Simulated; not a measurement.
All-electron atom: Cl14+ in [He] 2p1 (not the ground configuration). Method: non-relativistic Kohn-Sham, AM05, spin-polarised, spherical densities, point nucleus; open shells are filled with parallel spins first; computed with a radial shooting solver on a logarithmic mesh with Libxc functionals.

Normalised radial functions P(r) = r R(r), r in bohr:

r          1s up  1s down
0.004557  0.5776   0.5783
0.005656  0.7036   0.7045
0.007019  0.8532   0.8543
0.008711  1.0290   1.0303
0.01081   1.2323   1.2340
0.01353   1.4724   1.4743
0.01679   1.7292   1.7314
0.02083   2.0040   2.0066
0.02586   2.2848   2.2877
0.03209   2.5526   2.5558
0.03983   2.7812   2.7846
0.04943   2.9379   2.9412
0.06135   2.9871   2.9901
0.07614   2.8971   2.8994
0.0945    2.6509   2.6520
0.1173    2.2575   2.2569
0.1456    1.7593   1.7569
0.1821    1.2098   1.2059
0.226     0.7341   0.7298
0.2805    0.3763   0.3729
0.3482    0.1565   0.1545
0.4321    0.0502   0.0494
0.5363    0.0116   0.0114
0.6656    0.0018   0.0018
0.826     0.0002   0.0002
1.025     0.0000   0.0000
1.272     0.0000   0.0000
1.579     0.0000   0.0000
1.96      0.0000   0.0000
2.432     0.0000   0.0000

1s up: eigenvalue -3436.3 eV, 0 radial nodes, <r> = 0.0908 bohr, 90 % of the charge inside 0.162 bohr. 1s down: eigenvalue -3431.7 eV, 0 radial nodes, <r> = 0.0906 bohr, 90 % of the charge inside 0.161 bohr.

Time and hardware: the calculation behind this took 0.07 s of wall time on one thread (processor not recorded).
